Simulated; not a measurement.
Reactions of CH₅BrFGaOSi, SMILES `FC([SiH3])[O][GaH][Br]`.

Gas-phase electronic energies from the program, PBE0-D4/def2-TZVP geometries. CCSD(T)/CBS adds triple-zeta CCSD(T) − MP2 to the extrapolated MP2 energy (def2 sets, frozen cores). This one scheme is used for every species, atoms too. DFT in def2-TZVPP. B3LYP here is the variant with VWN-RPA as its local correlation; programs differ in this. Open shells (•) are unrestricted, without spin–orbit coupling. Spin–orbit coupling would lower the free atoms: a little for C, F, O, Si; clearly for Br, Ga. For Br, Ga outer-core shells are correlated without core-valence functions, so the limit isn't a true one: a few kJ/mol of doubt a bond, and 10 to 20 or more in all where bonds break to atoms. Scalar relativity is left out up to krypton. One conformer a species, not always the lowest. Close contacts that the SMILES don't draw, and that count in the energies: Ga···F 2.17 Å in `FC([SiH3])[O][GaH][Br]`.

| reaction | B97M-V (kcal/mol) | B3LYP-D4 (kcal/mol) | PBE0-D4 (kcal/mol) | PBE-D4 (kcal/mol) | CCSD(T)/CBS(def2) (kcal/mol) |
| --- | --- | --- | --- | --- | --- |
| `FC([SiH3])[O][GaH][Br]` + H₂O → `[OH][GaH][Br]` + `OC(F)[SiH3]` | 0.3 | 0.0 | -0.5 | -0.7 | 1.1 |
| `FC([SiH3])[O][GaH][Br]` → Br• + C• + F• + Ga• + 5 H• + O• + Si• | 848.6 | 839.9 | 841.9 | 858.7 | 851.8 |
| `FC([SiH3])[O][GaH][Br]` + NH₃ → `NC(F)[SiH3]` + `[OH][GaH][Br]` | -3.5 | -4.5 | -5.4 | -5.5 | -4.1 |
| `FC([SiH3])[O][GaH][Br]` → `[CH]F` + `[SiH3][O][GaH][Br]` | 55.1 | 54.8 | 61.7 | 62.4 | 53.7 |
| `FC([SiH3])[O][GaH][Br]` + `CNC` → `C[N](C)[GaH][Br]` + `OC(F)[SiH3]` | 5.2 | 3.4 | 2.6 | 2.4 | 2.4 |
| `FC([SiH3])[O][GaH][Br]` + H–F → `[F][GaH][Br]` + `OC(F)[SiH3]` | -6.5 | -5.9 | -5.7 | -6.0 | -3.4 |
| `FC([SiH3])[O][GaH][Br]` + HBr → `[Br][GaH][Br]` + `OC(F)[SiH3]` | -14.0 | -15.2 | -17.1 | -15.7 | -14.6 |
| `FC([SiH3])[O][GaH][Br]` + HCl → `[Cl][GaH][Br]` + `OC(F)[SiH3]` | -12.5 | -12.7 | -14.3 | -13.1 | -11.8 |
| `FC([SiH3])[O][GaH][Br]` + `O[SiH3]` → `[SiH3][O][GaH][Br]` + `OC(F)[SiH3]` | -2.5 | -3.5 | -3.5 | -2.9 | -3.0 |
| `FC([SiH3])[O][GaH][Br]` + HCl → `FC([SiH3])Cl` + `[OH][GaH][Br]` | 1.7 | 0.9 | 0.1 | -0.5 | 0.5 |

Largest T1 diagnostic: 0.018, for `[CH]F`.

Wall times of runs on species here (2 to 12 atoms): PBE-D4/def2-TZVPP single point (18 runs), 0.2 to 12 s each on 2 to 4 threads, plus one NVIDIA H100 GPU for 2 of the runs; B3LYP-D4/def2-TZVPP single point (18 runs), 0.25 to 10 s each on 2 to 4 threads, plus one NVIDIA H100 GPU for 2 of the runs; CCSD(T)/def2-TZVPP single point (18 runs), 0.25 s to 2.8 min each on 2 to 4 threads, plus one NVIDIA H100 GPU for 2 of the runs; PBE0-D4/def2-TZVP vibrational analysis (17 runs), 0.8 s to 2.5 min each on 2 to 4 threads, plus one NVIDIA H100 GPU for one of the runs. They ran on various AMD EPYC and Arm Neoverse processors (where recorded). Some hosts and some GPUs were shared with other jobs. The program was a development build.
